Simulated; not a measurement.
Program: an electronic-structure code. Geometries: PBE0-D4/def2-TZVP. ΔE: electronic, gas phase. CCSD(T)/CBS adds triple-zeta CCSD(T) − MP2 to the extrapolated MP2 energy (def2 sets, frozen cores). This one scheme is used for every species. DFT in def2-TZVPP. def2 core potentials past Kr. For Te outer-core shells are correlated without core-valence functions, which leaves a few kJ/mol of doubt a bond. Each species was taken in one conformer, which may not be the lowest.

`N=C[Te][SiH3]` + `CC=O` → `CC(=O)[Te][SiH3]` + `C=N`  (formal exchange of groups at a Te–C bond)

`N=C[Te][SiH3]`:

```xyz
9

N     1.770    0.795    0.565
C     1.382   -0.209    1.207
Te   -0.348   -1.452    0.969
Si   -1.342   -0.096   -0.867
H     1.165    1.067   -0.208
H     1.985   -0.568    2.044
H    -0.296    0.208   -1.880
H    -2.413   -0.927   -1.466
H    -1.902    1.183   -0.363
```

`CC=O`:

Cartesian coordinates in Å:
```
C -0.199 -0.578 0.208
C 0.232 0.767 -0.279
O -0.510 1.616 -0.690
H 0.296 -1.355 -0.383
H -1.281 -0.688 0.142
H 0.133 -0.714 1.242
H 1.329 0.952 -0.241
```

`CC(=O)[Te][SiH3]`:

```xyz
11

C    -0.376    1.421    0.387
C    -0.406    1.259   -1.101
O    -0.683    2.116   -1.877
Te    0.103   -0.716   -1.897
Si    0.545   -1.913    0.245
H    -1.074    0.718    0.848
H    -0.647    2.445    0.648
H     0.624    1.190    0.763
H     0.911   -3.301   -0.132
H    -0.658   -1.932    1.117
H     1.663   -1.287    0.998
```

`C=N`:

```xyz
5

C     0.203   -0.192    0.272
N     0.112    0.484   -0.788
H    -0.645   -0.498    0.896
H     1.191   -0.507    0.613
H    -0.861    0.712   -0.993
```

| level | ΔE (kJ/mol) |
| --- | --- |
| r2SCAN | -17.1 |
| SCS-MP2/def2-QZVPP | -16.2 |

**Question.** What does CCSD(T)/CBS give? (Best estimate.)

**Answer.** The program gave: -17.3 kJ/mol. The listed levels differ from it by 0.2, 1.1 kJ/mol.

Largest T1 diagnostic among the species: 0.015.

In def2-TZVPP, CCSD(T) changes the Hartree–Fock value by −5.3 kJ/mol (the triples alone add −1.8 kJ/mol) and MP2 changes it by −6.3 kJ/mol. The D4 term adds −3.9 kJ/mol with B3LYP and −2.3 kJ/mol with PBE0; it sums over pairs of atoms, weighted by their polarisabilities, and B3LYP, whose exchange is more repulsive, gets the larger term.

B3LYP here is the variant with VWN-RPA as its local correlation; programs differ in this.

CCSD(T)/CBS has its own doubt, a few kJ/mol and more with outer-core shells, so smaller differences from it don't rank the levels.

Wall times of runs on species here (5 to 11 atoms): PBE0-D4/def2-TZVPP single point (4 runs), 0.75 to 3.6 s each on 2 to 4 threads; PBE0-D4/def2-TZVP vibrational analysis (2 runs), 11 to 21 s each on 2 to 4 threads; MP2/def2-QZVPP single point (2 runs), 12 to 27 s each on 4 threads; CCSD(T)/def2-QZVPP single point, 21 s on 2 threads; PBE0-D4/def2-TZVP relaxation (4 runs), 8.5 to 54 s each on 2 to 4 threads; CCSD(T)/def2-TZVPP single point (4 runs), 2.5 s to 5.8 min each on 2 to 4 threads. They ran on Arm Neoverse V1 or Arm Neoverse V2 (where recorded). Some hosts were shared with other jobs. The program was a development build.
